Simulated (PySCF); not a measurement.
Isomers of C7H16O, mass 116.120 u with the commonest isotopes. Level of theory: PySCF 2.14.0, PBE0-D3(BJ)/def2-SVP geometry optimisation, gas phase. One conformer each, none proved a minimum here; rigid rotors.

**Question.** Order these by rotational constant B, largest first.
A. `[CH3:1][CH2:2][CH2:3][CH2:4][CH2:5][CH2:6][CH2:7][OH:8]` with C1–C2–C3–C4 -176°, C2–C3–C4–C5 -65°, C3–C4–C5–C6 -179°, C4–C5–C6–C7 68°, C5–C6–C7–O8 180° (1-heptanol)
B. `[CH3:1][CH2:2][CH2:3][CH2:4][CH2:5][O:6][CH2:7][CH3:8]` with C1–C2–C3–C4 180°, C2–C3–C4–C5 -178°, C3–C4–C5–O6 63°, C4–C5–O6–C7 179°, C5–O6–C7–C8 77° (n-PeOEt)
C. `[CH3:1][CH2:2][CH2:3][O:4][C@H:5]([CH3:6])[CH2:7][CH3:8]` with C1–C2–C3–O4 180°, C2–C3–O4–C5 -178°, C3–O4–C5–C6 -80°, O4–C5–C7–C8 -60°
D. `[CH3:1][CH2:2][C@H:3]([OH:4])[C:5]([CH3:6])([CH3:7])[CH3:8]` with C1–C2–C3–O4 -59°, C2–C3–O4–H -58°
E. `[CH3:1][CH:2]([CH3:3])[CH2:4][CH2:5][CH2:6][CH2:7][OH:8]` with C1–C2–C4–C5 62°, C2–C4–C5–C6 176°, C4–C5–C6–C7 179°, C5–C6–C7–O8 177°, C6–C7–O8–H 60° (5-methyl-1-hexanol)

**Answer.** D (1370 MHz), C (947.4 MHz), B (723.4 MHz), E (626.5 MHz), A (571.8 MHz).

**Question.** Order these by out-of-plane moment Σ m c² = (Ia + Ib − Ic)/2, largest first.
A. `[CH3:1][CH2:2][C@H:3]([OH:4])[C:5]([CH3:6])([CH3:7])[CH3:8]` with C1–C2–C3–O4 -59°, C2–C3–O4–H -58°
B. `[CH3:1][CH:2]([CH3:3])[CH2:4][CH2:5][CH2:6][CH2:7][OH:8]` with C1–C2–C4–C5 62°, C2–C4–C5–C6 176°, C4–C5–C6–C7 179°, C5–C6–C7–O8 177°, C6–C7–O8–H 60°
C. `[CH3:1][CH2:2][CH2:3][CH2:4][CH2:5][CH2:6][CH2:7][OH:8]` with C1–C2–C3–C4 -176°, C2–C3–C4–C5 -65°, C3–C4–C5–C6 -179°, C4–C5–C6–C7 68°, C5–C6–C7–O8 180° (1-heptanol)
D. `[CH3:1][CH2:2][CH2:3][O:4][C@H:5]([CH3:6])[CH2:7][CH3:8]` with C1–C2–C3–O4 180°, C2–C3–O4–C5 -178°, C3–O4–C5–C6 -80°, O4–C5–C7–C8 -60°
E. `[CH3:1][CH2:2][CH2:3][CH2:4][CH2:5][O:6][CH2:7][CH3:8]` with C1–C2–C3–C4 180°, C2–C3–C4–C5 -178°, C3–C4–C5–O6 63°, C4–C5–O6–C7 179°, C5–O6–C7–C8 77° (n-PeOEt)

**Answer.** A (63.15 u·Å²), E (29.00 u·Å²), D (20.58 u·Å²), C (18.36 u·Å²), B (17.73 u·Å²).

**Question.** Order these by rotational constant A, smallest first.
A. `[CH3:1][CH2:2][CH2:3][CH2:4][CH2:5][O:6][CH2:7][CH3:8]` with C1–C2–C3–C4 180°, C2–C3–C4–C5 -178°, C3–C4–C5–O6 63°, C4–C5–O6–C7 179°, C5–O6–C7–C8 77°
B. `[CH3:1][CH2:2][C@H:3]([OH:4])[C:5]([CH3:6])([CH3:7])[CH3:8]` with C1–C2–C3–O4 -59°, C2–C3–O4–H -58°
C. `[CH3:1][CH2:2][CH2:3][O:4][C@H:5]([CH3:6])[CH2:7][CH3:8]` with C1–C2–C3–O4 180°, C2–C3–O4–C5 -178°, C3–O4–C5–C6 -80°, O4–C5–C7–C8 -60° (2-propoxybutane)
D. `[CH3:1][CH:2]([CH3:3])[CH2:4][CH2:5][CH2:6][CH2:7][OH:8]` with C1–C2–C4–C5 62°, C2–C4–C5–C6 176°, C4–C5–C6–C7 179°, C5–C6–C7–O8 177°, C6–C7–O8–H 60° (5-methyl-1-hexanol)
E. `[CH3:1][CH2:2][CH2:3][CH2:4][CH2:5][CH2:6][CH2:7][OH:8]` with C1–C2–C3–C4 -176°, C2–C3–C4–C5 -65°, C3–C4–C5–C6 -179°, C4–C5–C6–C7 68°, C5–C6–C7–O8 180°

**Answer.** B (2898 MHz), C (3335 MHz), A (4249 MHz), D (5901 MHz), E (8067 MHz).

```tsv
SMILES	point group	Ia (u·Å²)	Ib (u·Å²)	Ic (u·Å²)	κ	μa (D)	μb (D)	μc (D)
CC(C)CCCCO	C1	85.64	806.67	856.86	-0.99	1.22	0.28	1.02
CCCO[C@H](C)CC	C1	151.54	533.43	643.82	-0.87	0.14	0.60	0.78
CCCCCCCO	C1	62.65	883.89	909.83	-1.00	0.92	1.15	0.76
CCCCCOCC	C1	118.93	698.58	759.50	-0.97	0.77	0.26	0.80
CC[C@H](O)C(C)(C)C	C1	174.40	368.80	416.89	-0.81	0.23	1.08	1.04
```

Timing: 5 timed runs behind this (PBE0-D3(BJ)/def2-SVP geometry optimisation; inputs of 24 atoms) took 38 s to 5 min of wall time each (median 80 s), on one thread of AMD EPYC 9R45 (where recorded). Some hosts were shared with other jobs, which can slow a run.
